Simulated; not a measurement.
`C=C(C)BC` + `[SiH3]S` → `C=C(C)S[SiH3]` + `BC`  (substitution at a C–B bond)

Program: an electronic-structure code. Geometries: PBE0-D4/def2-TZVP. ΔE: electronic, gas phase. CCSD(T)/CBS adds triple-zeta CCSD(T) − MP2 to the extrapolated MP2 energy (def2 sets, frozen cores). This one scheme is used for every species. DFT in def2-TZVPP. B3LYP here is the variant with VWN-RPA as its local correlation; programs differ in this. One conformer a species, not always the lowest.

| level | ΔE (kJ/mol) |
| --- | --- |
| PBE0 | 66.5 |
| B3LYP | 68.7 |
| MP2/def2-QZVPP | 57.7 |
| CCSD/CBS(def2) | 64.5 |

Task: What does CCSD(T)/CBS give? (Best estimate.)

Result: the program gave: +62.3 kJ/mol. The listed levels differ from it by 4.2, 6.4, -4.6, 2.2 kJ/mol.

Largest T1 diagnostic among the species: 0.011.

The D4 term adds −7.2 kJ/mol with B3LYP and −3.9 kJ/mol with PBE0; it sums over pairs of atoms, weighted by their polarisabilities, and B3LYP, whose exchange is more repulsive, gets the larger term. In def2-TZVPP, CCSD(T) changes the Hartree–Fock value by −5.5 kJ/mol (the triples alone add −2.2 kJ/mol) and MP2 changes it by −11.1 kJ/mol.

CCSD(T)/CBS has its own doubt, a few kJ/mol and more with outer-core shells, so smaller differences from it don't rank the levels.

Wall times of runs on species here (6 to 14 atoms): PBE0-D4/def2-TZVPP single point (4 runs), 1.3 to 4.5 s each; CCSD(T)/def2-TZVPP single point (4 runs), 7 s to 4.2 min each. They ran on 2 to 4 threads of Arm Neoverse V1 or Arm Neoverse V2 (where recorded). Some hosts were shared, and the program was a development build.
